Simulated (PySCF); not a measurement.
Someone meant to run SVWN5/def2-SVP (PySCF) on HgI (SMILES [I][Hg]), doublet, geometry from GFN2-xTB (such geometries of metal compounds can be far from the true shape) (the spin is typed, not shown lowest) (core potentials on Hg, I).

Input for PySCF:
```python
from pyscf import gto, scf, dft

mol = gto.Mole()
mol.atom = '''
    Hg   -0.000000   -0.000000   -1.184662
    I     0.000000    0.000000    1.788169
'''
mol.basis = 'def2-svp'
mol.ecp = {'Hg': 'def2-svp', 'I': 'def2-svp'}
mol.charge = 0
mol.spin = 3
mol.verbose = 4
mol.build()

mf = dft.UKS(mol)
mf.xc = 'lda,vwn'
mf.kernel()
```

The log (banner, timings and long lists left out):

```
cycle= 29 E= -450.366445257394  delta_E= -0.0053  |g|= 0.025  |ddm|= 1.13

cycle= 30 E= -450.36649410068  delta_E= -4.88e-05  |g|= 0.0251  |ddm|= 0.228

cycle= 31 E= -450.366490546029  delta_E= 3.55e-06  |g|= 0.0251  |ddm|= 0.0211

cycle= 32 E= -450.366465160608  delta_E= 2.54e-05  |g|= 0.0252  |ddm|= 0.165

cycle= 33 E= -450.366528230514  delta_E= -6.31e-05  |g|= 0.0243  |ddm|= 0.058

cycle= 34 E= -450.366447619282  delta_E= 8.06e-05  |g|= 0.0262  |ddm|= 0.0423

cycle= 35 E= -450.361466006207  delta_E= 0.00498  |g|= 0.0454  |ddm|= 1.15

cycle= 36 E= -450.361382397148  delta_E= 8.36e-05  |g|= 0.0464  |ddm|= 0.15

cycle= 37 E= -450.361320033048  delta_E= 6.24e-05  |g|= 0.0472  |ddm|= 0.0417

cycle= 38 E= -450.361337161265  delta_E= -1.71e-05  |g|= 0.0469  |ddm|= 0.00716

cycle= 39 E= -450.36159425879  delta_E= -0.000257  |g|= 0.0445  |ddm|= 0.145

cycle= 40 E= -450.361606742847  delta_E= -1.25e-05  |g|= 0.0444  |ddm|= 0.0141

cycle= 41 E= -450.366519561122  delta_E= -0.00491  |g|= 0.0214  |ddm|= 1.07

cycle= 42 E= -450.366577804847  delta_E= -5.82e-05  |g|= 0.0218  |ddm|= 0.451

cycle= 43 E= -450.366681471504  delta_E= -0.000104  |g|= 0.0204  |ddm|= 0.127

cycle= 44 E= -450.366693474832  delta_E= -1.2e-05  |g|= 0.0202  |ddm|= 0.0267

cycle= 45 E= -450.366700603835  delta_E= -7.13e-06  |g|= 0.02  |ddm|= 0.0214

cycle= 46 E= -450.3610499935  delta_E= 0.00565  |g|= 0.0536  |ddm|= 1.24

cycle= 47 E= -450.361591051408  delta_E= -0.000541  |g|= 0.0443  |ddm|= 0.293

cycle= 48 E= -450.361752560285  delta_E= -0.000162  |g|= 0.047  |ddm|= 0.287

cycle= 49 E= -450.362048080815  delta_E= -0.000296  |g|= 0.0426  |ddm|= 0.175

cycle= 50 E= -450.362019576677  delta_E= 2.85e-05  |g|= 0.0428  |ddm|= 0.0135
SCF not converged.
SCF energy = -450.362019576677 after 50 cycles  <S^2> = 3.7513237  2S+1 = 4.0006618
```

### Question
Diagnose this run.

### Answer
The spin was typed as 3, another state of the same parity. The run doesn't converge: `SCF not converged.`. Mend: spin=1.
```diff
 mol.charge = 0
-mol.spin = 3
+mol.spin = 1
 mol.build()
```
The mended run converges to -450.57584 Eh.
